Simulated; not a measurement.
Reaction (ligand exchange at the Si–C bond): `[SiH3]CC=[Se]` + `NC(N)O` → `NC(O)N[SiH3]` + `CC=[Se]`

Gas-phase electronic energies from the program, PBE0-D4/def2-TZVP geometries. CBS: MP2 limit from def2 TZ/QZ plus the TZ coupled-cluster correction, frozen cores. For Se outer-core shells are correlated without core-valence functions, which leaves a few kJ/mol of doubt a bond. Scalar relativity is left out up to krypton. One conformer a species, not always the lowest.

```tsv
species	SCS-MP2/def2-TZVPP energy (Eh)
`[SiH3]CC=[Se]`	-2768.73734
`NC(N)O`	-226.05011
`NC(O)N[SiH3]`	-516.30734
`CC=[Se]`	-2478.49796
```

Problem. Work out ΔE.

Solution. ΔE = (-516.30734) + (-2478.49796) − (-2768.73734) − (-226.05011) = -0.01785 Eh = -0.49 eV. CCSD(T)/CBS gives -0.45 eV.

Largest T1 diagnostic among the species: 0.016.

In def2-TZVPP, CCSD(T) changes the Hartree–Fock value by +0.11 eV (the triples alone add +0.02 eV) and MP2 changes it by +0.13 eV.

Wall-clock times of runs on species here: PBE0-D4/def2-TZVP vibrational analysis (3 runs), 78 s to 5 min each. They ran on 2 to 4 threads of AMD EPYC or AMD EPYC 9B14 (where recorded). Some shared hosts; development build.
